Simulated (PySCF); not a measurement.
**Radial density of Rn (radon, neutral)**

UHF, [Rn], closed-shell 1S. All numbers are calculated (PySCF 2.14, scalar relativity by spin-free X2C-1e, in x2c-TZVPPall with one added diffuse shell each of s, p, d, f type (12s8p7d4f, 99 functions)).

```csv
r (bohr),4πr²ρ (e/bohr)
0.0118,121.4
0.0199,107.1
0.0335,145.8
0.0564,155.9
0.0948,134.7
0.160,138.6
0.268,97.90
0.451,72.46
0.759,30.76
1.28,12.26
2.15,4.733
3.61,0.9558
6.08,0.02904
10.2,2.012e-05
```

Densities and radii are taken from the X2C orbitals without a picture-change correction, which distorts them close to the nucleus.

Spin-orbit coupling, which splits the p, d and f shells strongly at this Z, is absent.
